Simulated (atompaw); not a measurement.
**LDA (PW92) PAW (atompaw) dataset for strontium (Sr), scalar-relativistic all-electron reference.**

atompaw 4.2.0.5 was run on this input:

```
Sr 38
LDA-PW scalarrelativistic loggrid 1500 logderivrange -2 5 176
5 5 4 0 0 0
5 0 1
5 1 0
4 2 1
0 0 0
c
c
c
c
v
c
c
c
v
c
v
2
3.00 2.70 2.20 2.10
y
0.95
n
y
0.3
n
y
1.05
n
custom polynom2 7 10 vanderbiltortho sinc
bessel
3.00
3.00
3.00
3.00
3.00
3.00
PWSCFOUT
UPFDX 0.0125d0 UPFXMIN -7.d0 UPFZMESH 38.d0
END
```

Command:

```bash
atompaw < Sr.input > Sr.log
```

Output (summary file):

```
Completed calculations for Sr (AE)

 Exchange-correlation type: LDA, Perdew-Wang correlation

 Radial integration grid is logarithmic
 r0 =   2.2442991E-04 h =   8.5283366E-03   n =      1500 rmax =   8.0000000E+01

 Scalar relativistic calculation

 AEatom converged in  33 iterations
   nz     =  38.00
   delta  =       4.134333337954E-15

 All Electron Orbital energies:
  n  l      occupancy      energy
  1  0      2.0000000E+00 -1.1695093E+03
  2  0      2.0000000E+00 -1.5832383E+02
  3  0      2.0000000E+00 -2.4377527E+01
  4  0      2.0000000E+00 -2.9330836E+00
  5  0      1.0000000E+00 -2.5086480E-01
  2  1      6.0000000E+00 -1.4079388E+02
  3  1      6.0000000E+00 -1.8721211E+01
  4  1      6.0000000E+00 -1.6114800E+00
  5  1      0.0000000E+00 -9.2831056E-02
  3  2      1.0000000E+01 -9.3483773E+00
  4  2      1.0000000E+00 -7.3774359E-02

 Total energy
   Total                    :    -6351.46014537103201

 ---
 Completed calculations for Sr (SC)

 Exchange-correlation type: LDA, Perdew-Wang correlation

 Radial integration grid is logarithmic
 r0 =   2.2442991E-04 h =   8.5283366E-03   n =      1500 rmax =   8.0000000E+01

 Scalar relativistic calculation

 SCatom converged in   6 iterations
   nz     =  38.00
   delta  =       2.497093264013E-18

 Valence Electron Orbital energies:
  n  l      occupancy      energy
   5  0      1.0000000E+00 -2.5086480E-01
   5  1      0.0000000E+00 -9.2831056E-02
   4  2      1.0000000E+00 -7.3774359E-02

 Total energy
   Total                    :    -6351.46014537064275
   Valence                  :     -202.66735698608741

 PAW parameters:
       lmax =            2
         rc =    2.9997982665051386
        irc =         1115
   rc_shape =    2.7079636743545499
    rc_vloc =    2.2066996720259850
    rc_core =    2.1145709358739251
   Vloc: truncated form - Vps(r)=A.sin(qr)/r for r<rc
   Projector type: improved polynomial pseudization + Vanderbilt ortho.
   Sinc^2 compensation charge shape zeroed at   2.7080E+00

 Number of basis functions     6
 No.   n  nodes  l      Energy         Cp coeff         Occ
  1    5    4    0   -0.2508648E+00  0.1045323E+03  0.1000000E+01
  2  999    5    0    0.9500000E+00  0.4299154E+01  0.0000000E+00
  3    5    3    1   -0.9283106E-01  0.2333973E+04  0.0000000E+00
  4  999    4    1    0.3000000E+00  0.1211517E+03  0.0000000E+00
  5    4    1    2   -0.7377436E-01 -0.6699009E+01  0.1000000E+01
  6  999    2    2    0.1050000E+01 -0.1110298E+01  0.0000000E+00

 Eigenvalues of overlap operator (in the basis of projectors):
    1        2.20062089E-01
    2        2.23339245E+00
    3        3.10412222E+00
    4        2.38972496E+02
    5        2.70393939E+02
    6        8.45261646E+04

 Orbital leakage outside PAW augmentation regions
   orb  is_core?  %out_of_sphere
   1 0    T           0.00
   2 0    T           0.00
   3 0    T           0.00
   4 0    T           0.54
   5 0    F          82.14
   2 1    T           0.00
   3 1    T           0.00
   4 1    T           2.61
   5 1    F          95.16
   3 2    T           0.00
   4 2    F          58.99

 Summary of PAW energies
   Total valence energy     :   -202.66736219543259
   Smooth energy            :     -3.23701678076989
   One center               :   -199.43034541466270
   Smooth kinetic           :      0.70801916551915
   Vloc energy              :      0.00802235610705
   Smooth exch-corr         :     -6.41911560834956
   One-center xc            :   -196.05590784703730
```

Note: ghost state, extra bound levels that the all-electron valence spectrum of the same l lacks: p at -19.0 eV. A true bound ghost makes a file unfit for plane-wave use.

The run took about 5.7 s on one core of a shared server CPU.
